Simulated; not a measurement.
Molecular dynamics of CH10AlNO2

Input file:

```yaml
crystal:
  periodic: [false, false, false]
  atoms:
    - { symbol: Al, position_ang: [-0.1396, -0.72, -0.1625] }
    - { symbol: H, position_ang: [1.6131, 0.0576, 0.4172] }
    - { symbol: C, position_ang: [-1.1752, -0.966, 1.51] }
    - { symbol: "N", position_ang: [0.135, -1.7438, -1.5908] }
    - { symbol: H, position_ang: [0.3213, 1.9209, -0.4283] }
    - { symbol: O, position_ang: [-0.6598, 1.261, -0.9083] }
    - { symbol: H, position_ang: [1.6347, 1.0397, 0.3576] }
    - { symbol: O, position_ang: [1.3918, 2.2821, 0.1629] }
    - { symbol: H, position_ang: [-1.1366, -0.057, 2.1162] }
    - { symbol: H, position_ang: [-2.232, -1.1895, 1.3464] }
    - { symbol: H, position_ang: [-0.7757, -1.7746, 2.1267] }
    - { symbol: H, position_ang: [0.2659, -2.7454, -1.5816] }
    - { symbol: H, position_ang: [0.3357, -1.4182, -2.5271] }
    - { symbol: H, position_ang: [-0.6859, 1.4198, -1.8484] }
    - { symbol: H, position_ang: [1.1071, 2.6332, 1.0099] }
magnetization:
  spin_polarized: true
basis:
  gaussian: { orbitals: STO-3G }
hamiltonian:
  xc: pbe
  dispersion: d4
md:
  timestep: 0.5
  n_steps: 150
  ensemble: nve
  temperature: 1000.0
  initial_velocities: maxwell_boltzmann
  seed: 71947
```

Command:

```bash
$ dft run input.yaml --threads 1 --pin off --max-ram 2048MiB --backend cpu --events-out ev --progress --plain --runs-dir out
```

It starts from a rough guess of a transition structure, not a stationary point.

Output, in part (step lines, the closing report, with atoms numbered from 0):

```
md step     0: t =     0.00 fs  T =  1000.0 K  F+E_penalty+E_count = -13199.07730437 eV  E_kin = 1.680380 eV  conserved = -13197.39692438 eV  (25 SCF iters)
[... lines left out ...]
Total energy: -13199.33677771 eV, -485.0666797489 hartree
Atom 0 at    -0.071878    -0.604448    -0.007058 Å, force    -0.607276     2.350496    -1.272974 eV/Å
Atom 1 at     1.378415    -0.149724     0.549847 Å, force    -0.272835     1.049188    -0.091236 eV/Å
Atom 2 at    -1.272491    -1.255039     1.338829 Å, force    -1.350258     0.236775     2.348318 eV/Å
Atom 3 at     0.097930    -1.657443    -1.445848 Å, force    -1.224203    -0.226287    -1.322210 eV/Å
Atom 4 at     0.336761     2.064413    -0.661733 Å, force    -1.160763    -1.618934     0.508767 eV/Å
Atom 5 at    -0.604966     1.214909    -0.856017 Å, force     0.848128     0.193765     5.043391 eV/Å
Atom 6 at     1.380084     1.063592     0.295639 Å, force     0.716278     2.463218    -0.261489 eV/Å
Atom 7 at     1.413065     2.299141    -0.092021 Å, force     0.786401    -4.919117    -2.737711 eV/Å
Atom 8 at    -1.960046    -0.502037     1.894008 Å, force     1.477815    -0.668805    -0.913299 eV/Å
Atom 9 at    -2.017443    -2.065892     1.133710 Å, force     0.686240     0.258387    -0.766026 eV/Å
Atom 10 at    -0.636682    -1.715447     2.152523 Å, force    -0.437236     0.450694    -0.409794 eV/Å
Atom 11 at    -0.862449    -1.577027    -1.942652 Å, force     0.439224    -0.544662     0.548890 eV/Å
Atom 12 at     0.698422    -1.413474    -2.284763 Å, force     0.566406     0.352194     0.499013 eV/Å
Atom 13 at    -0.539123     0.952695    -1.778839 Å, force     0.437071    -0.802482    -3.977084 eV/Å
Atom 14 at     1.323481     2.841565     0.711766 Å, force    -0.904993     1.425569     2.803444 eV/Å
Dipole moment:     0.148895     0.727510    -0.045793 e Å
```

The steps, from the saved trajectory:

| time (fs) | T (K) | potential energy less start (eV) | conserved less start (meV/atom) |
| --- | --- | --- | --- |
| 0 | 1000 | 0.000 | 0.00 |
| 2.5 | 969 | 0.047 | -0.30 |
| 5 | 752 | 0.420 | 0.21 |
| 7.5 | 1046 | -0.083 | -0.37 |
| 10 | 746 | 0.427 | 0.04 |
| 12.5 | 978 | 0.028 | -0.58 |
| 15 | 917 | 0.139 | 0.01 |
| 17.5 | 1025 | -0.045 | -0.23 |
| 20 | 1295 | -0.499 | -0.22 |
| 22.5 | 1355 | -0.597 | -0.07 |
| 25 | 1300 | -0.503 | 0.10 |
| 27.5 | 1474 | -0.802 | -0.38 |
| 30 | 1272 | -0.464 | -0.49 |
| 32.5 | 875 | 0.214 | 0.20 |
| 35 | 1049 | -0.089 | -0.41 |
| 37.5 | 809 | 0.325 | 0.31 |
| 40 | 1022 | -0.042 | -0.38 |
| 42.5 | 955 | 0.077 | 0.09 |
| 45 | 1283 | -0.482 | -0.41 |
| 47.5 | 1161 | -0.269 | 0.12 |
| 50 | 1361 | -0.609 | -0.13 |
| 52.5 | 1519 | -0.876 | -0.32 |
| 55 | 1260 | -0.438 | -0.03 |
| 57.5 | 1197 | -0.334 | -0.27 |
| 60 | 1051 | -0.091 | -0.30 |
| 62.5 | 772 | 0.386 | 0.20 |
| 65 | 1076 | -0.135 | -0.52 |
| 67.5 | 891 | 0.187 | 0.20 |
| 70 | 1219 | -0.374 | -0.41 |
| 72.5 | 1066 | -0.111 | 0.02 |
| 75 | 1156 | -0.259 | 0.13 |

All steps were run. The conserved energy stayed within 0.62 meV per atom of its start (net change 0.13 meV per atom), so the integration is sound. A run of 0.075 ps of so small a system gives no equilibrium averages. The orbitals were unrestricted but ended closed-shell. Limits of this set-up: minimal basis.

The planned step would form Al1–O6, H5–O8, H2–H7 and break Al1–H2, H5–O6, H7–O8. These pairs go: Al1–O6 2.18 → 2.08 Å, H5–O8 1.28 → 1.24 Å, H2–H7 0.98 → 1.24 Å, Al1–H2 2.00 → 1.62 Å, H5–O6 1.28 → 1.28 Å, H7–O8 1.28 → 1.30 Å. In the last frame they stand neither as before nor as after the step (other bonds may differ from the relaxed reactants and products). These pairs come and go: their bonding changes 27 times, last at 75 of 75 fs, so the outcome isn't settled. It ends as CH7AlNO + H + H + HO. Pairs count as bonded within 1.25 times the sum of covalent radii (0.12 Å more for H–H).

Last frame:

```xyz
15
Properties=species:S:1:pos:R:3
Al -0.072 -0.604 -0.007
H 1.378 -0.150 0.550
C -1.272 -1.255 1.339
N 0.098 -1.657 -1.446
H 0.337 2.064 -0.662
O -0.605 1.215 -0.856
H 1.380 1.064 0.296
O 1.413 2.299 -0.092
H -1.960 -0.502 1.894
H -2.017 -2.066 1.134
H -0.637 -1.715 2.152
H -0.862 -1.577 -1.943
H 0.698 -1.413 -2.285
H -0.539 0.953 -1.779
H 1.323 2.842 0.712
```

Run time: 8.5 min on 1 thread of Arm Neoverse V2, on a shared host, peak memory 0.12 GiB.
